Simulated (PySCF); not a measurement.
Molecule: SMILES O(S(CC)(=O)=O)C, C3H8O3S.

Bonds (- single, = double, # triple, : aromatic): C1-C2, C2-S3, S3=O4, S3=O5, S3-O6, O6-C7. C1 carries H8, H9, H10; C2 carries H11, H12; C7 carries H13, H14, H15.

Frames of a GFN2-xTB Langevin trajectory at 300 K; GIAO PBE0/pcSseg-1 shieldings in PySCF 2.14, gas phase, non-relativistic; equivalent atoms averaged within each frame.

Chemical shifts δ = σref − σ; TMS for 13C (186.93 ppm) and 1H (31.72 ppm); CS2 for 33S (503.73 ppm); 17O (336.08 ppm) vs H2O, all at this level. The references are static minima.

Q: How do the shifts (ppm) fluctuate along the trajectory?

A: 
```tsv
time (fs)	C2	C7	C1	S3	O4/O5	O6	H13/H14/H15	H11/H12	H8/H9/H10
optimised geometry	51.6	54.5	10.2	325	213.5	153.7	3.99	2.73	1.42
250	60.2	58.1	7.7	339	224.5	141.7	4.31	2.72	1.14
425	60.2	55.0	14.6	365	259.4	215.1	4.28	3.43	2.01
625	55.6	50.1	3.8	328	212.1	143.4	3.80	2.22	1.22
800	58.3	65.9	7.7	363	236.9	188.5	4.72	2.76	1.42
1000	51.2	53.8	10.0	317	229.2	146.1	3.56	3.75	1.33
mean of frames	57.1	56.6	8.8	342	232.4	166.9	4.13	2.98	1.42
standard deviation	3.8	5.9	3.9	21	17.6	33.2	0.46	0.61	0.34
```

5 frames give an uncertainty of the mean of about the standard deviation over 2.2 at best, since frames this close in time may not be independent; classical motion lacks zero-point vibration, and the reference would need the same averaging.

Time and hardware: 6 timed runs behind this (PBE0/pcSseg-1 NMR shielding; inputs of 15 atoms) needed 18 s to 2.1 min of wall time each (median 85 s), on one thread of Intel Xeon at 2.5 GHz (where recorded). Some hosts were shared with other jobs.
